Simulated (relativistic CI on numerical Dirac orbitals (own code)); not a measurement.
**Forbidden transitions in Ra79+**

Calculated at this level of theory: Dirac-Coulomb-Breit CI, orbitals from a KLI potential per configuration, QED by a radiative potential, unscaled Slater integrals (own radial code, finite nucleus).

CI space (outside the closed core 1s2): 2s2 2p5, 2s 2p6, 2s2 2p4 3s, 2p6 3s, 2s2 2p4 3p, 2p6 3p, 2s2 2p4 3d, 2p6 3d, 2s 2p5 3s, 2s 2p5 3p, 2s 2p5 3d, 2s2 2p4 4s, 2s2 2p4 4p, 2s2 2p4 4d, 2s2 2p4 4f, 2s2 2p3 3s2, 2s2 2p3 3s 3p, 2s2 2p4 5s, 2s2 2p3 3s 3d, 2s2 2p4 5p, 2s2 2p3 3p2, 2s2 2p4 5d, 2s2 2p4 5f, 2s2 2p4 5g, 2s 2p5 4s, 2s2 2p3 3p 3d, 2s 2p5 4p, 2s 2p5 4d, 2s 2p5 4f, 2s 2p4 3s2, 2s2 2p3 3d2, 2s 2p4 3s 3p, 2s 2p4 3s 3d, 2s 2p4 3p2, 2s 2p5 5s, 2s 2p4 3p 3d. Levels of other configurations are missing.

| λ vac (Å) | Lower | Upper | Type | A (s⁻¹) | log gf |
| --- | --- | --- | --- | --- | --- |
| 0.6264 | 2s2 2p5 2P°_3/2 [1] | 2s2 2p4 5f 2D°_5/2 [162] | E2 | 1.41e+13 | -2.30 |
| 0.6264 | 2s2 2p5 2P°_3/2 [1] | 2s2 2p4 5f 2F°_7/2 [160] | E2 | 1.17e+13 | -2.26 |
| 0.6938 | 2s2 2p5 2P°_1/2 [2] | 2s2 2p4 4f 2P°_3/2 [241] | E2 | 2.36e+13 | -2.17 |
| 0.6945 | 2s2 2p5 2P°_1/2 [2] | 2s2 2p4 4f 2F°_5/2 [238] | E2 | 1.56e+13 | -2.17 |
| 0.6954 | 2s2 2p5 2P°_3/2 [1] | 2s2 2p4 4f 2D°_5/2 [116] | E2 | 1.90e+13 | -2.08 |
| 0.6955 | 2s2 2p5 2P°_3/2 [1] | 2s2 2p4 4f 2F°_7/2 [114] | E2 | 1.63e+13 | -2.03 |
| 0.6982 | 2s 2p6 2S_1/2 [3] | 2s 2p5 4f 2D_3/2 [273] | E2 | 2.51e+13 | -2.13 |
| 0.7177 | 2s2 2p5 2P°_3/2 [1] | 2s 2p5 3d 2D°_5/2 [89] | E2 | 1.93e+13 | -2.05 |
| 0.7181 | 2s2 2p5 2P°_3/2 [1] | 2s 2p5 3d 2F°_7/2 [88] | E2 | 2.59e+13 | -1.80 |
| 0.7187 | 2s 2p6 2S_1/2 [3] | 2p6 3d 2D_5/2 [245] | E2 | 3.19e+13 | -1.83 |
| 0.7187 | 2s2 2p5 2P°_1/2 [2] | 2s 2p5 3d 2P°_3/2 [196] | E2 | 3.53e+13 | -1.96 |
| 0.7189 | 2s2 2p5 2P°_1/2 [2] | 2s 2p5 3d 2F°_5/2 [194] | E2 | 3.18e+13 | -1.83 |
| 0.7214 | 2s2 2p5 2P°_3/2 [1] | 2s 2p5 3d 2D°_3/2 [83] | E2 | 4.39e+13 | -1.86 |
| 0.7222 | 2s2 2p5 2P°_3/2 [1] | 2s 2p5 3d 4D°_7/2 [82] | E2 | 1.52e+13 | -2.02 |
| 0.7223 | 2s2 2p5 2P°_3/2 [1] | 2s 2p5 3d 2D°_5/2 [81] | E2 | 2.36e+13 | -1.96 |
| 0.7267 | 2s2 2p5 2P°_3/2 [1] | 2s 2p5 3d 2F°_5/2 [75] | E2 | 9.67e+12 | -2.34 |
| 0.7272 | 2s 2p6 2S_1/2 [3] | 2p6 3d 2D_3/2 [208] | E2 | 3.04e+13 | -2.02 |
| 0.7278 | 2s2 2p5 2P°_1/2 [2] | 2s 2p5 3d 2F°_5/2 [184] | E2 | 2.09e+13 | -2.00 |
| 0.7310 | 2s2 2p5 2P°_3/2 [1] | 2s 2p5 3d 4D°_5/2 [74] | E2 | 1.01e+13 | -2.31 |
| 0.7313 | 2s2 2p5 2P°_3/2 [1] | 2s 2p5 3d 2F°_7/2 [72] | E2 | 2.12e+13 | -1.87 |

Terms are leading LS components. Brackets give the number of a level in order of energy, since labels repeat. The list gives strong lines, with weight on those to low levels, among the lowest 351 of 1520 levels, so that lines to higher ones, which can be the strongest, are missing. Levels whose partners in the same complex of configurations lie outside the list can be far off, and so can their lines. Rates are taken at the computed energies, electric ones in the length gauge.

At this charge energies of transitions that change n are usually good to better than 1 %, and those within a shell (Δn = 0) to a few per cent.

LS names give the leading component of a level, which can be under half, so a name can repeat, a term be missing and a line seem to break the LS rules.

The run behind this needed 2.3 s (wall time) on one thread (processor not recorded).
